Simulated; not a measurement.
## Nudged elastic band run: C$_{2}$H$_{11}$BSi

The input (input.yaml):

```yaml
crystal:
  periodic: [false, false, false]
  atoms:
    - { symbol: B, position_ang: [0.930004, -0.295237, 1.118929] }
    - { symbol: C, position_ang: [0.823141, -1.452232, 0.077413] }
    - { symbol: C, position_ang: [1.101362, -1.152033, -1.398955] }
    - { symbol: H, position_ang: [0.454559, -0.422204, 2.223671] }
    - { symbol: H, position_ang: [1.6067, 0.683904, 0.897698] }
    - { symbol: H, position_ang: [-0.963777, 0.932523, 0.455678] }
    - { symbol: Si, position_ang: [-1.994421, 2.007135, 0.352453] }
    - { symbol: H, position_ang: [1.622036, -2.124326, 0.482107] }
    - { symbol: H, position_ang: [-0.098403, -2.046806, 0.206801] }
    - { symbol: H, position_ang: [0.302976, -0.526212, -1.831434] }
    - { symbol: H, position_ang: [1.162082, -2.068625, -2.008415] }
    - { symbol: H, position_ang: [2.047713, -0.601498, -1.525879] }
    - { symbol: H, position_ang: [-2.632039, 1.935397, -0.992584] }
    - { symbol: H, position_ang: [-1.339945, 3.332336, 0.532456] }
    - { symbol: H, position_ang: [-3.022088, 1.798077, 1.41006] }
basis:
  gaussian: { orbitals: def2-SVP }
hamiltonian:
  xc: b3lyp
neb:
  order_check: false
  images: 7
  f_tol: 0.05
  max_iterations: 60
  final_atoms:
    - { symbol: B, position_ang: [0.23873161, 1.06195766, 1.38444945] }
    - { symbol: C, position_ang: [0.44148693, -1.5299883, -0.14102892] }
    - { symbol: C, position_ang: [0.89307541, -1.31761503, -1.58309223] }
    - { symbol: H, position_ang: [0.22366378, 0.44210115, 2.41935778] }
    - { symbol: H, position_ang: [1.31210061, 1.27339799, 0.87657367] }
    - { symbol: H, position_ang: [-0.12803013, -0.65037742, 0.2324126] }
    - { symbol: Si, position_ang: [-1.43725547, 1.93980915, 0.67105521] }
    - { symbol: H, position_ang: [1.2894673, -1.6915431, 0.54074458] }
    - { symbol: H, position_ang: [-0.24304728, -2.38747416, -0.03947495] }
    - { symbol: H, position_ang: [0.03764887, -1.14825826, -2.25614171] }
    - { symbol: H, position_ang: [1.4398684, -2.19774102, -1.95872425] }
    - { symbol: H, position_ang: [1.56363591, -0.44823384, -1.67200252] }
    - { symbol: H, position_ang: [-1.41335206, 2.16700639, -0.80734279] }
    - { symbol: H, position_ang: [-1.52409307, 3.28756294, 1.32846582] }
    - { symbol: H, position_ang: [-2.6940008, 1.19959484, 1.00474726] }
  initial_path:
    images:
      - { positions_ang: [[0.930004, -0.295237, 1.118929], [0.823141, -1.452232, 0.077413], [1.101362, -1.152033, -1.398955], [0.454559, -0.422204, 2.223671], [1.6067, 0.683904, 0.897698], [-0.963777, 0.932523, 0.455678], [-1.994421, 2.007135, 0.352453], [1.622036, -2.124326, 0.482107], [-0.098403, -2.046806, 0.206801], [0.302976, -0.526212, -1.831434], [1.162082, -2.068625, -2.008415], [2.047713, -0.601498, -1.525879], [-2.632039, 1.935397, -0.992584], [-1.339945, 3.332336, 0.532456], [-3.022088, 1.798077, 1.41006]] }
      - { positions_ang: [[0.80195556, -0.14868255, 1.13636499], [0.73526243, -1.3857196, 0.07429561], [1.02850601, -1.09368067, -1.39862245], [0.38080145, -0.34050118, 2.23492599], [1.55727786, 0.73644211, 0.92421909], [-0.79742822, 0.69232932, 0.40551066], [-1.82823299, 1.88820097, 0.36990738], [1.54429864, -2.01995174, 0.49344405], [-0.17075365, -1.99936015, 0.19175342], [0.21625683, -0.52153424, -1.85775008], [1.15052686, -2.01029458, -1.9817375], [1.94312917, -0.50228122, -1.51312179], [-2.43657561, 1.78533269, -0.98021445], [-1.2353546, 3.23250874, 0.51945057], [-2.88976973, 1.6873911, 1.38157349]] }
      - { positions_ang: [[0.67390712, -0.00212811, 1.15380099], [0.64738385, -1.31920719, 0.07117823], [0.95565002, -1.03532834, -1.39828991], [0.3070439, -0.25879837, 2.24618099], [1.50785572, 0.78898023, 0.95074019], [-0.63107945, 0.45213564, 0.35534332], [-1.66204497, 1.76926693, 0.38736176], [1.46656128, -1.91557748, 0.50478111], [-0.2431043, -1.95191429, 0.17670584], [0.12953766, -0.51685648, -1.88406616], [1.13897173, -1.95196416, -1.95506], [1.83854534, -0.40306444, -1.50036458], [-2.24111223, 1.63526837, -0.9678449], [-1.13076421, 3.13268148, 0.50644515], [-2.75745147, 1.5767052, 1.35308699]] }
      - { positions_ang: [[0.54585868, 0.14442634, 1.17123698], [0.55950528, -1.25269479, 0.06806084], [0.88279403, -0.97697601, -1.39795736], [0.23328634, -0.17709555, 2.25743598], [1.45843358, 0.84151834, 0.97726128], [-0.46473067, 0.21194196, 0.30517598], [-1.49585696, 1.6503329, 0.40481614], [1.38882393, -1.81120323, 0.51611816], [-0.31545494, -1.90446844, 0.16165826], [0.04281849, -0.51217871, -1.91038225], [1.12741659, -1.89363374, -1.9283825], [1.73396151, -0.30384766, -1.48760736], [-2.04564884, 1.48520406, -0.95547535], [-1.02617381, 3.03285422, 0.49343972], [-2.6251332, 1.4660193, 1.32460048]] }
      - { positions_ang: [[0.41781024, 0.29098078, 1.18867297], [0.4716267, -1.18618239, 0.06494346], [0.80993804, -0.91862368, -1.39762482], [0.15952879, -0.09539273, 2.26869098], [1.40901144, 0.89405645, 1.00378238], [-0.2983819, -0.02825172, 0.25500864], [-1.32966895, 1.53139886, 0.42227052], [1.31108657, -1.70682897, 0.52745521], [-0.38780559, -1.85702258, 0.14661068], [-0.04390068, -0.50750095, -1.93669833], [1.11586145, -1.83530332, -1.901705], [1.62937769, -0.20463087, -1.47485015], [-1.85018546, 1.33513974, -0.9431058], [-0.92158341, 2.93302697, 0.48043429], [-2.49281494, 1.3553334, 1.29611397]] }
      - { positions_ang: [[0.37304058, 0.483725, 1.23761709], [0.46409176, -1.27213387, 0.01345036], [0.83072239, -1.01837151, -1.44399167], [0.17556254, 0.03898074, 2.30635768], [1.38478373, 0.98889184, 0.9719802], [-0.25579396, -0.18378314, 0.24935963], [-1.35656558, 1.63350144, 0.48446669], [1.30568175, -1.7030075, 0.53077755], [-0.35161602, -1.98963547, 0.10008927], [-0.02351329, -0.66769028, -2.01655917], [1.19686319, -1.92591275, -1.91595981], [1.61294224, -0.26553162, -1.52413824], [-1.74097711, 1.5431064, -0.90916505], [-1.07221083, 3.02166096, 0.69244217], [-2.5431114, 1.31639876, 1.22327229]] }
      - { positions_ang: [[0.32827093, 0.67646922, 1.28656121], [0.45655682, -1.35808534, -0.03804273], [0.85150673, -1.11811935, -1.49035853], [0.19159629, 0.17335421, 2.34402438], [1.36055602, 1.08372722, 0.94017802], [-0.21320602, -0.33931457, 0.24371062], [-1.38346221, 1.73560401, 0.54666287], [1.30027693, -1.69918603, 0.5340999], [-0.31542644, -2.12224837, 0.05356786], [-0.0031259, -0.8278796, -2.09642002], [1.27786493, -2.01652217, -1.93021462], [1.5965068, -0.32643236, -1.57342633], [-1.63176876, 1.75107306, -0.8752243], [-1.22283824, 3.11029496, 0.90445006], [-2.59340787, 1.27746412, 1.15043061]] }
      - { positions_ang: [[0.28350127, 0.86921344, 1.33550533], [0.44902188, -1.44403682, -0.08953582], [0.87229107, -1.21786719, -1.53672538], [0.20763004, 0.30772768, 2.38169108], [1.33632831, 1.1785626, 0.90837584], [-0.17061808, -0.49484599, 0.23806161], [-1.41035884, 1.83770658, 0.60885904], [1.29487211, -1.69536457, 0.53742224], [-0.27923686, -2.25486126, 0.00704646], [0.01726148, -0.98806893, -2.17628086], [1.35886666, -2.10713159, -1.94446944], [1.58007135, -0.3873331, -1.62271443], [-1.52256041, 1.95903973, -0.84128354], [-1.37346566, 3.19892895, 1.11645794], [-2.64370433, 1.23852948, 1.07758893]] }
      - { positions_ang: [[0.23873161, 1.06195766, 1.38444945], [0.44148693, -1.5299883, -0.14102892], [0.89307541, -1.31761503, -1.58309223], [0.22366378, 0.44210115, 2.41935778], [1.31210061, 1.27339799, 0.87657367], [-0.12803013, -0.65037742, 0.2324126], [-1.43725547, 1.93980915, 0.67105521], [1.2894673, -1.6915431, 0.54074458], [-0.24304728, -2.38747416, -0.03947495], [0.03764887, -1.14825826, -2.25614171], [1.4398684, -2.19774102, -1.95872425], [1.56363591, -0.44823384, -1.67200252], [-1.41335206, 2.16700639, -0.80734279], [-1.52409307, 3.28756294, 1.32846582], [-2.6940008, 1.19959484, 1.00474726]] }
```

Launched with:

```bash
$ dft run input.yaml --threads 2 --pin off --max-ram 3072MiB --backend cpu --events-out ev --progress --plain --runs-dir out
```

Output, in part (warnings, iteration lines, the closing report on the highest movable image, with atoms numbered from 0):

```
NEB end point (image 0): max|allowed force component| = 2.090e-2 eV/Å (the criterion of neb.relax_end_points is 1.000e-2)
NEB end point (image 8): max|allowed force component| = 2.815e-2 eV/Å (the criterion of neb.relax_end_points is 1.000e-2)
NEB iter   1: max|band force component| = 2.303e0 eV/Å  barrier→ = 1.1951 eV  barrier← = 0.9662 eV  Δτ_max = 0.2000 Å  (221 SCF iters)
NEB iter   2: max|band force component| = 1.176e0 eV/Å  barrier→ = 1.0074 eV  barrier← = 0.7785 eV  Δτ_max = 0.2000 Å  (188 SCF iters)
NEB iter   3: max|band force component| = 1.451e0 eV/Å  barrier→ = 0.9017 eV  barrier← = 0.6728 eV  Δτ_max = 0.0998 Å  (183 SCF iters)
NEB iter   4: max|band force component| = 6.417e-1 eV/Å  barrier→ = 0.8955 eV  barrier← = 0.6666 eV  Δτ_max = 0.1545 Å  (181 SCF iters)
NEB iter   5: max|band force component| = 3.244e-1 eV/Å  barrier→ = 0.8942 eV  barrier← = 0.6653 eV  CI = image 4  Δτ_max = 0.1964 Å  (173 SCF iters)
NEB iter   6: max|band force component| = 2.157e-1 eV/Å  barrier→ = 0.8995 eV  barrier← = 0.6706 eV  CI = image 4  Δτ_max = 0.0721 Å  (179 SCF iters)
NEB iter   7: max|band force component| = 1.168e-1 eV/Å  barrier→ = 0.8894 eV  barrier← = 0.6605 eV  CI = image 4  Δτ_max = 0.1981 Å  (177 SCF iters)
NEB iter   8: max|band force component| = 1.590e-1 eV/Å  barrier→ = 0.8750 eV  barrier← = 0.6460 eV  CI = image 4  Δτ_max = 0.0997 Å  (180 SCF iters)
NEB iter   9: max|band force component| = 1.399e-1 eV/Å  barrier→ = 0.8651 eV  barrier← = 0.6362 eV  CI = image 4  Δτ_max = 0.0997 Å  (179 SCF iters)
NEB iter  10: max|band force component| = 2.561e-1 eV/Å  barrier→ = 0.8552 eV  barrier← = 0.6263 eV  CI = image 4  Δτ_max = 0.0498 Å  (177 SCF iters)
NEB iter  11: max|band force component| = 1.028e-1 eV/Å  barrier→ = 0.8503 eV  barrier← = 0.6214 eV  CI = image 4  Δτ_max = 0.0995 Å  (175 SCF iters)
NEB iter  12: max|band force component| = 7.962e-2 eV/Å  barrier→ = 0.8420 eV  barrier← = 0.6131 eV  CI = image 4  Δτ_max = 0.0997 Å  (169 SCF iters)
NEB iter  13: max|band force component| = 1.759e-1 eV/Å  barrier→ = 0.8359 eV  barrier← = 0.6070 eV  CI = image 4  Δτ_max = 0.0498 Å  (174 SCF iters)
NEB iter  14: max|band force component| = 1.429e-1 eV/Å  barrier→ = 0.8338 eV  barrier← = 0.6049 eV  CI = image 4  Δτ_max = 0.0498 Å  (172 SCF iters)
NEB iter  15: max|band force component| = 3.164e-2 eV/Å  barrier→ = 0.8323 eV  barrier← = 0.6034 eV  CI = image 4  Δτ_max = 0.0924 Å  (172 SCF iters)
NEB iter  16: max|band force component| = 1.502e-1 eV/Å  barrier→ = 0.8317 eV  barrier← = 0.6028 eV  CI = image 4  Δτ_max = 0.0995 Å  (22 SCF iters)
NEB iter  17: max|band force component| = 4.018e-2 eV/Å  barrier→ = 0.8318 eV  barrier← = 0.6029 eV  CI = image 4  Δτ_max = 0.0000 Å  (346 SCF iters)
Total energy: -10801.83656254 eV, -396.9601719255 hartree
Atom 0 at     0.325658     0.426128     0.912089 Å, force     0.007304     0.008328    -0.019099 eV/Å
Atom 1 at     0.520680    -1.183569     0.072729 Å, force     0.002786     0.009415    -0.013248 eV/Å
Atom 2 at     0.855175    -1.141259    -1.414206 Å, force     0.000927    -0.004724     0.001322 eV/Å
Atom 3 at     0.243619     0.177666     2.089457 Å, force    -0.011746     0.009084     0.005142 eV/Å
Atom 4 at     1.207340     1.107860     0.452077 Å, force     0.014427    -0.010782     0.000068 eV/Å
Atom 5 at    -0.482874    -0.136389     0.155475 Å, force     0.009830     0.004735    -0.001666 eV/Å
Atom 6 at    -1.349526     1.626921     0.575113 Å, force    -0.029686    -0.023874     0.038737 eV/Å
Atom 7 at     1.390121    -1.474091     0.675471 Å, force     0.000270     0.000056     0.000273 eV/Å
Atom 8 at    -0.268805    -1.920528     0.293700 Å, force    -0.000630     0.002587     0.001517 eV/Å
Atom 9 at    -0.002645    -0.812571    -2.024291 Å, force    -0.001240    -0.000287     0.000551 eV/Å
Atom 10 at     1.150546    -2.139712    -1.775365 Å, force     0.000090     0.000364    -0.001449 eV/Å
Atom 11 at     1.686096    -0.448337    -1.614760 Å, force    -0.000963     0.000150     0.000197 eV/Å
Atom 12 at    -1.508126     2.115148    -0.829665 Å, force     0.017051    -0.010509    -0.000557 eV/Å
Atom 13 at    -1.121647     2.808479     1.458274 Å, force     0.005918     0.003801    -0.007958 eV/Å
Atom 14 at    -2.645713     0.994454     0.973900 Å, force    -0.014337     0.011656    -0.003830 eV/Å
Dipole moment:     0.055363    -0.387673    -0.228998 e Å
```

The forces met the threshold. The band force fell under the threshold earlier too, but the program's further tests of the path sent the band on. A vibrational analysis at the climbing image gives one clearly imaginary mode, 967i cm⁻¹: a first-order saddle point. The orbitals stay closed-shell, which can raise the energy where a bond breaks towards radicals; this wasn't checked here.

Final band (atoms are numbered from 1 in the order of the input):

| image | path coordinate (Å) | energy (eV) | B1–C2 (Å) | H6–Si7 (Å) | B1–Si7 (Å) |
| --- | --- | --- | --- | --- | --- |
| 0 | 0.00 | 0.00 | 1.56 | 1.49 | 3.80 |
| 1 | 1.04 | 0.00 | 1.56 | 1.49 | 3.60 |
| 2 | 2.08 | 0.00 | 1.57 | 1.50 | 3.19 |
| 3 | 3.12 | 0.05 | 1.59 | 1.53 | 2.64 |
| 4 | 4.16 | 0.83 | 1.83 | 2.01 | 2.09 |
| 5 | 4.64 | 0.48 | 2.13 | 2.35 | 2.02 |
| 6 | 5.11 | 0.29 | 2.46 | 2.56 | 2.02 |
| 7 | 5.59 | 0.24 | 2.76 | 2.75 | 2.02 |
| 8 | 6.06 | 0.23 | 3.01 | 2.94 | 2.02 |

Time of the run: 3.1 min on 2 threads of Intel(R) Xeon(R) 6975P-C (Granite Rapids) (shared host), peak memory 0.27 GiB.
